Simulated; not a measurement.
Reactions of C$_{2}$H$_{4}$BN (`C#CBN`).

Isolated molecules relaxed with PBE0-D4/def2-TZVP; ΔE leaves out vibrations. CCSD(T)/CBS adds triple-zeta CCSD(T) − MP2 to the extrapolated MP2 energy (def2 sets, frozen cores). This one scheme is used for every species. def2 core potentials past Kr. For Ge, In, Zr outer-core shells are correlated without core-valence functions, which leaves a few kJ/mol of doubt a bond. Scalar relativity is left out up to krypton. Each species was taken in one conformer, which may not be the lowest.

```json
{"reaction": "`C#CBN` + `[F][InH][Cl]` → `NBF` + `C#[C][InH][Cl]`", "CCSD/CBS(def2) (kJ/mol)": "-52"}
{"reaction": "`C#CBN` + `OCCCS` → `C#CBCO` + `NCCS`", "CCSD/CBS(def2) (kJ/mol)": "174"}
{"reaction": "`C#CBN` + `C[SiH2]SS` → `C#CSS[SiH2]C` + `BN`", "CCSD/CBS(def2) (kJ/mol)": "88"}
{"reaction": "`C#CBN` + `[NH2][Zr]([OH])([F])[F]` → `C#CBO` + `[NH2][Zr]([NH2])([F])[F]`", "CCSD/CBS(def2) (kJ/mol)": "71"}
{"reaction": "`C#CBN` + `[SiH3]C1C=C1` → `NBC1C=C1` + `C#C[SiH3]`", "CCSD/CBS(def2) (kJ/mol)": "-3"}
{"reaction": "`C#CBN` + HCl → `NBCl` + `C#C`", "CCSD/CBS(def2) (kJ/mol)": "-39"}
{"reaction": "`C#CBN` + `CBN` → `CBNBN` + `C#C`", "CCSD/CBS(def2) (kJ/mol)": "-27"}
{"reaction": "`C#CBN` + `OC[SiH2]F` → `NBOC[SiH2]F` + `C#C`", "CCSD/CBS(def2) (kJ/mol)": "-69"}
{"reaction": "`C#CBN` + `C=N[SiH2]S` → `C#CBN=C` + `N[SiH2]S`", "CCSD/CBS(def2) (kJ/mol)": "23"}
{"reaction": "`C#CBN` + `CO[SiH](Cl)[GeH3]` → `N[BH][GeH3]` + `C#C[SiH](Cl)OC`", "CCSD/CBS(def2) (kJ/mol)": "13"}
```

Question: Give the CCSD(T)/CBS values in the same order. (Best estimate.)

Answer: Computed: -50, 173, 84, 71, -3, -39, -26, -68, 23, 12 kJ/mol.

Largest T1 diagnostic: 0.017, for `[NH2][Zr]([OH])([F])[F]`.

Wall times of runs on species here (2 to 13 atoms): PBE0-D4/def2-TZVP relaxation (29 runs), 0.65 to 66 s each on 2 to 4 threads, plus one NVIDIA H100 GPU for 4 of the runs; PBE0-D4/def2-TZVP vibrational analysis (25 runs), 1.5 s to 3.9 min each on 2 to 4 threads. They ran on various AMD EPYC, Arm Neoverse and Intel Xeon processors (where recorded). Some hosts and some GPUs were shared with other jobs. The program was a development build.
